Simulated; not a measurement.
Values are calculated unless marked as measured or tabulated.
Ionisation ladder of lithium, from Li to Li2+. Each ion is in the ground configuration listed by NIST, and IE = E(next ion) - E(this ion), with E = 0 for the bare nucleus. Level of theory: Dirac Kohn-Sham, PBEsol, spin-unpolarised, spherical densities, finite nucleus; Fermi nuclear charge, rms radius 2.444 fm (a radial shooting solver on a logarithmic mesh with Libxc functionals).

species  configuration  E (hartree)  IE, Delta-SCF (eV)  -e(HOMO) (eV)   HOMO  <r> HOMO (bohr)  IE, NIST (eV)    kind  error (eV)
Li            [He] 2s1     -7.38782               5.187          2.822  2s1/2             3.95          5.392    exp.      -0.205
Li+               [He]     -7.19721              78.568         59.844  1s1/2            0.581         75.640  theory      +2.928
Li2+               1s1     -4.30987              117.28         98.086  1s1/2            0.517         122.45  theory        -5.2

Reference values: NIST Atomic Spectra Database (exp. = measured, semi-emp. = semi-empirical, theory = theoretical value adopted there). The ionisation energy per charge of the ion left behind rises most, in proportion, at Li+ ([He]), from 5.187 to 39.284 eV. Spin polarisation and multiplet splitting are left out, so open shells lie too high by an amount that depends on their filling.

Beside tabulated values, note that spin-unpolarised runs miss the spin-polarisation part of the exchange energy of open shells.

Cost: 3 timed runs behind this took 0.02 to 3.8 s of wall time each, on one thread (processor not recorded).
